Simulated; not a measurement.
An input meant for Ga2Se4⁻ (charge -1, doublet; atoms displaced at random, 0.08 Å in each coordinate).

```yaml
crystal:
  periodic: [false, false, false]
  atoms:
    - {symbol: Ga, position_ang: [0.690862, -1.233926, 0.457334]}
    - {symbol: Ga, position_ang: [-0.656263, 1.336381, -0.502596]}
    - {symbol: Se, position_ang: [1.591852, 0.974279, 0.271677]}
    - {symbol: Se, position_ang: [-1.704163, 3.082972, -1.510016]}
    - {symbol: Se, position_ang: [1.563662, -3.044834, 1.353263]}
    - {symbol: Se, position_ang: [-1.611100, -0.845062, 0.091318]}
basis:
  gaussian: {orbitals: ANO-RCC-VTZP}
total_charge: -1
magnetization: {spin_polarized: true, initial_magnetization: 1}
hamiltonian: {xc: {name: B3LYP5}}
kpoints: {mp_grid: {grid: [2, 2, 2]}}
output: {forces: true}
```

```sh
$ dft run in.yaml --threads 4 --pin off --events-out ev --progress --plain --max-ram 4787MiB
```

Output, abridged:

```
Error: invalid value for `basis.gaussian`: such a run doesn't read kpoints; remove what it names
```

What is wrong with this run?

The input holds a key that doesn't belong there. The input was rejected before any iteration.

The run behind this (6 atoms in its input) lasted 0.05 s of wall time on 4 threads of Intel Xeon 6975P-C. The host was shared, and the program was a development build.
